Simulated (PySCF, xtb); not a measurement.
Al2(mu-F)2(Cl)4 (Al2Cl4F2), SMILES [F][Al]([Cl])[Cl].[Cl][Al]([F])[Cl] (of the two monomers; the molecule is their bridged dimer), neutral, multiplicity 1.

Harmonic wavenumbers (cm⁻¹) from xtb with GFN2-xTB at its own minimum, in rising order: 28, 46, 76, 100, 108, 138, 141, 153, 222, 242, 260, 360, 372, 413, 446, 501, 680, 696.

**Question.** What does PySCF 2.14.0 with B3LYP-D3(BJ)/def2-SVP give at its own minimum? (The exact figures need the calculation; the answer reports its results.)

**Answer.** 35, 57, 102, 123, 141, 143, 185, 200, 284, 301, 423, 452, 504, 566, 605, 641, 664, 666. Paired by order, the mean absolute difference is 67 cm⁻¹ and the zero-point energies are 7.1 and 8.7 kcal/mol.
